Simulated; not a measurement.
Reactions of `C[SiH](F)C(F)Cl`.

Gas-phase electronic energies from the program, PBE0-D4/def2-TZVP geometries. CBS: MP2 limit from def2 TZ/QZ plus the TZ coupled-cluster correction, frozen cores. This one scheme is used for every species. DFT in def2-TZVPP. For Br outer-core shells are correlated without core-valence functions, which leaves a few kJ/mol of doubt a bond. Scalar relativity is left out up to krypton. Each species was taken in one conformer, which may not be the lowest.

| reaction | ωB97M-V (kcal/mol) | r2SCAN-D4 (kcal/mol) | ωB97X-V (kcal/mol) | MP2/CBS(def2) (kcal/mol) | CCSD(T)/CBS(def2) (kcal/mol) |
| --- | --- | --- | --- | --- | --- |
| `C[Si@H](F)[C@@H](F)Cl` + H₂ → `C[SiH2]C(F)Cl` + H–F | 29.1 | 30.1 | 28.7 | 28.9 | 28.0 |
| `C[Si@H](F)[C@@H](F)Cl` + HBr → `C[SiH](F)Br` + `FCCl` | -27.9 | -28.4 | -27.9 | -30.3 | -28.7 |
| `C[Si@H](F)[C@@H](F)Cl` → `FCCl` + `C[Si]F` | 42.3 | 47.7 | 45.8 | 47.2 | 43.7 |
| `C[Si@H](F)[C@@H](F)Cl` + `BCS` → `C[SiH](F)S` + `BCC(F)Cl` | -28.3 | -29.2 | -28.3 | -29.8 | -28.8 |
| `C[Si@H](F)[C@@H](F)Cl` → `CC(F)Cl` + `F[SiH]` | 50.4 | 56.5 | 53.4 | 55.6 | 51.5 |
| `C[Si@H](F)[C@@H](F)Cl` → `FC(F)(Cl)C[SiH3]` | 45.6 | 45.1 | 44.4 | 49.7 | 47.7 |
| `C[Si@H](F)[C@@H](F)Cl` + `C[SiH](N)O` → `CN[SiH](C)O` + `F[SiH2]C(F)Cl` | 23.6 | 24.2 | 22.4 | 24.2 | 23.3 |
| `C[Si@H](F)[C@@H](F)Cl` + H₂ → `C[SiH](F)CCl` + H–F | -26.2 | -24.5 | -25.5 | -30.6 | -29.2 |
| `C[Si@H](F)[C@@H](F)Cl` + H₂O → `OC(F)Cl` + `C[SiH2]F` | 4.2 | 3.1 | 3.2 | 7.1 | 6.2 |
| `C[Si@H](F)[C@@H](F)Cl` + `[OH][AlH2]` → `C[SiH](F)[O][AlH2]` + `FCCl` | -35.9 | -36.1 | -36.1 | -37.0 | -36.8 |

Largest T1 diagnostic: 0.015, for `F[SiH]`.

Wall-clock times of runs on species here (2 to 14 atoms): PBE0-D4/def2-TZVPP single point (23 runs), 0.05 to 4.1 s each; B97M-V/def2-TZVPP single point (17 runs), 0.15 to 12 s each; PBE0-D4/def2-TZVP relaxation (22 runs), 0.15 to 80 s each; PBE0-D4/def2-TZVP vibrational analysis (17 runs), 0.15 s to 3.7 min each. They ran on 2 to 4 threads of various AMD EPYC, Arm Neoverse and Intel Xeon processors (where recorded). Some hosts were shared, so the times are rough. The program was a development build.
